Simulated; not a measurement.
Kinetic energies: the exact non-interacting value of the Kohn-Sham orbitals and orbital-free approximations, as 100 (|E| - |E exact|)/|E exact|, negative where the magnitude is too small. Species: Li [He] 2s1; Tl+ [Hg]; Tc+ [Kr] 4d5 5s1; Rh4+ [Kr] 4d5; Nb39+ [He]. Calculated with a radial shooting solver on a logarithmic mesh with Libxc functionals: non-relativistic Kohn-Sham, exchange-only PBE, spin-polarised, spherical densities, point nucleus. Every spin shell is full or empty, so the densities are truly spherical. Functionals are evaluated on that one density, not self-consistently.

exact (hartree): Li 7.41138; Tl+ 18960.4; Tc+ 4204.05; Rh4+ 4681.71; Nb39+ 1654.96
Thomas-Fermi: Li -10.35; Tl+ -4.60; Tc+ -5.53; Rh4+ -5.46; Nb39+ -8.31
TF + vW/9: Li +0.46; Tl+ -0.68; Tc+ -0.67; Rh4+ -0.67; Nb39+ +2.80
TF + vW/5: Li +9.10; Tl+ +2.45; Tc+ +3.21; Rh4+ +3.16; Nb39+ +11.69
LC94: Li +0.25; Tl+ +0.02; Tc+ +0.08; Rh4+ +0.08; Nb39+ +2.29
APBEK: Li +0.20; Tl+ +0.05; Tc+ +0.14; Rh4+ +0.14; Nb39+ +2.13
revAPBEK: Li +1.06; Tl+ +0.18; Tc+ +0.34; Rh4+ +0.33; Nb39+ +3.03
Perdew 92: Li +0.48; Tl+ -0.67; Tc+ -0.66; Rh4+ -0.66; Nb39+ +2.82
Thakkar: Li +0.52; Tl+ -0.78; Tc+ -0.50; Rh4+ -0.52; Nb39+ +2.48
Pearson: Li -4.17; Tl+ -0.83; Tc+ -0.96; Rh4+ -0.94; Nb39+ -2.29
LKT: Li +57.48; Tl+ +15.84; Tc+ +20.37; Rh4+ +20.05; Nb39+ +62.67
DePristo-Kress: Li -0.37; Tl+ -0.20; Tc+ -0.06; Rh4+ -0.06; Nb39+ +3.00
Ernzerhof: Li +3.24; Tl+ -0.47; Tc+ -0.37; Rh4+ -0.37; Nb39+ +6.75

Time and hardware: 5 timed runs behind this took 0.04 to 0.27 s of wall time each (median 0.17 s), on one thread (processor not recorded).
